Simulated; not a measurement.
Starting geometry of a relaxation: C3H12Si2 (intended: SMILES CC(C)([SiH3])[SiH3]), bond C3-H10 stretched by 0.5 A.

```xyz
17

C     -0.0557    -0.9387     1.2971
C      0.0228    -0.1135     0.0064
C      0.0871    -1.0391    -1.2152
Si    -1.4877     1.0012    -0.1240
Si     1.5514     0.9832     0.0495
H     -0.9610    -1.5837     1.2934
H     -0.1026    -0.2752     2.1879
H      0.8365    -1.5943     1.3960
H      0.1442    -0.4486    -2.1555
H     -1.2219    -1.9766    -1.2841
H      0.9818    -1.6964    -1.1601
H     -2.7039     0.1756    -0.1601
H     -1.5415     1.8975     1.0407
H     -1.4053     1.8018    -1.3547
H      1.4829     1.8796     1.2133
H      2.7540     0.1433     0.1514
H      1.6190     1.7839    -1.1821
```
Charge 0, spin multiplicity 1.

Level of theory: PBE-D3(BJ)/def2-TZVP, restricted.

After 8 energy evaluations the energy has fallen by 39.7 kcal/mol and the intended bonds are there. Against the start: Newly counted as bonds: C3–H10 (1.61 → 1.10 Å). The end point (C2v): minimum.

Final geometry:
```xyz
17

C     -0.0751    -0.9413     1.3108
C     -0.0017    -0.1216     0.0055
C      0.0447    -1.0593    -1.2191
Si    -1.5280     0.9956    -0.1190
Si     1.5577     0.9559     0.0295
H     -0.9733    -1.5812     1.3248
H     -0.1083    -0.3011     2.2051
H      0.7995    -1.6061     1.4086
H      0.0975    -0.5051    -2.1682
H     -0.8504    -1.7024    -1.2574
H      0.9223    -1.7257    -1.1726
H     -2.7606     0.1413    -0.1431
H     -1.6111     1.9183     1.0569
H     -1.4906     1.8125    -1.3729
H      1.5468     1.8842     1.2039
H      2.7643     0.0710     0.1324
H      1.6665     1.7651    -1.2252
```

Another start of this set ends 26.8 kcal/mol lower at this level (C[Si](C)(C)[SiH3]; C3v). Bonds are judged by distance (1.2 times the sum of covalent radii, 1.32 for bridging hydrogen, 1.5 where pieces are held stiffly; atoms across a flat four-ring of two O, N, S or halogen bridges, and doubly bridged s-block atoms, are not joined).

The first relaxation and Hessian took about 18 core-minutes (a rough figure).
